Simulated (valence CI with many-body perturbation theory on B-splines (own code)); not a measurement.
# Level structure of Pa²⁰⁺

Computed by valence CI with perturbative core correlation (CI+MBPT): three valence electrons over a frozen Dirac-Fock core [Xe] 4f14, radial functions for each j: 9 s, 9 p, 10 d, 8 f, 5 g, 3 h, 1 i, with the one-electron correlation potential Σ1 (screened to all orders), the two-electron term Σ2, the three-electron term Σ3, Breit, model QED; selected single and double excitations, second order for the rest (own B-spline code, finite nucleus).

No measured levels were compared; by estimate terms of the open shell hold to 2 to 4 % of their energy, and close levels can change places. Only levels of the ground parity were solved; by the run's estimate the other parity begins above the list, which can be wrong where configurations are misplaced.

Levels 1 to 19 of 19, with energies above the lowest level, (5d3/2^3) J=3/2. "Leading %" is the weight of the configuration and term that name the level; weights of strongly mixed levels are sums over their largest components and can fall short. In the jj column 3d3/2^4 stands for four electrons in 3d with j = 3/2.

```csv
No.,Configuration,Term,J,E (eV),Leading %,Leading jj,g
1,5d3,4F,3/2,0.000,51,5d3/2^3 (96 %),0.684
2,5d3,4F,5/2,7.794,85,5d3/2^2 5d5/2 (98 %),1.054
3,5d3,4P,3/2,9.098,40,5d3/2^2 5d5/2 (97 %),1.213
4,5d3,2G,7/2,9.874,46,5d3/2^2 5d5/2 (94 %),1.062
5,5d3,2H,9/2,10.093,43,5d3/2^2 5d5/2 (98 %),1.055
6,5d3,4P,1/2,10.157,60,5d3/2^2 5d5/2 (99 %),1.870
7,5d3,4P,5/2,14.449,46,5d3/2^2 5d5/2 (89 %),1.313
8,5d3,4F,7/2,17.609,59,5d3/2 5d5/2^2 (96 %),1.103
9,5d3,4F,9/2,18.515,52,5d3/2 5d5/2^2 (96 %),1.141
10,5d3,4P,3/2,19.438,41,5d3/2 5d5/2^2 (99 %),1.135
11,5d3,2P,1/2,20.003,60,5d3/2 5d5/2^2 (99 %),1.463
12,5d3,2D,5/2,20.507,42,5d3/2 5d5/2^2 (89 %),1.241
13,5d3,2H,11/2,20.560,100,5d3/2 5d5/2^2 (100 %),1.089
14,5d3,2D,5/2,21.968,46,5d3/2 5d5/2^2 (96 %),1.106
15,5d3,2F,7/2,22.319,82,5d3/2 5d5/2^2 (97 %),1.101
16,5d3,2D,3/2,25.968,68,5d3/2 5d5/2^2 (87 %),0.952
17,5d3,2G,9/2,28.208,52,5d5/2^3 (97 %),1.153
18,5d3,2D,3/2,31.070,55,5d5/2^3 (87 %),1.073
19,5d3,2D,5/2,33.212,63,5d5/2^3 (94 %),1.164
```

The ionisation energy to 5d2 3F_2 of the next ion comes out as 489.33 eV (NIST: 488 ± 4 eV (theoretical)). All 19 levels together are meant to be complete up to 34.540 eV.

Timing: the calculation behind this took 84 s of wall time on one thread of AMD EPYC 7B13 (Zen 3). The host was shared with other jobs.
